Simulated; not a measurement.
Values are calculated unless marked as measured or tabulated.
Task: The mean radii <r> (bohr) of the occupied orbitals of an atom or ion are listed with their occupations. Level of theory: Dirac Kohn-Sham, BLYP, spin-unpolarised, spherical densities, point nucleus (a radial shooting solver on a logarithmic mesh with Libxc functionals).

| orbital | occ. | <r> |
|---|---|---|
| 1s1/2 | 2 | 0.01026 |
| 2s1/2 | 2 | 0.04220 |
| 2p1/2 | 2 | 0.03314 |
| 2p3/2 | 4 | 0.04605 |
| 3s1/2 | 2 | 0.1116 |
| 3p1/2 | 2 | 0.1037 |
| 3p3/2 | 4 | 0.1268 |
| 3d3/2 | 4 | 0.1082 |
| 3d5/2 | 6 | 0.1145 |
| 4s1/2 | 2 | 0.2399 |
| 4p1/2 | 2 | 0.2362 |
| 4p3/2 | 4 | 0.2786 |
| 4d3/2 | 4 | 0.2704 |
| 4d5/2 | 6 | 0.2818 |
| 4f5/2 | 6 | 0.2616 |
| 4f7/2 | 8 | 0.2669 |
| 5s1/2 | 2 | 0.4777 |
| 5p1/2 | 2 | 0.4880 |
| 5p3/2 | 4 | 0.5732 |
| 5d3/2 | 4 | 0.6110 |
| 5d5/2 | 6 | 0.6373 |
| 6s1/2 | 2 | 0.9987 |
| 6p1/2 | 2 | 1.080 |
| 5f5/2 | 6 | 0.7684 |
| 5f7/2 | 8 | 0.7880 |
| 6p3/2 | 4 | 1.329 |
| 7s1/2 | 2 | 2.694 |
| 6d3/2 | 2.8 | 1.892 |
| 6d5/2 | 4.2 | 2.083 |

Name the element and its charge. Open shells, if any, are shared by 2j + 1.

Result: Z = 109, meitnerium, charge 0: Mt in [Rn] 5f14 6d7 7s2. The 1s radius gives Z: for a bare nucleus <r> = (2 gamma + 1)/(2Z) with gamma = sqrt(1 - (Z/c)^2), 0.01015 bohr for Z = 109, and screening makes it slightly larger (0.01026 here). The occupations add up to 109, and the charge is Z minus that.

Run time: the calculation behind this took 0.28 s (wall time) on one thread (processor not recorded).
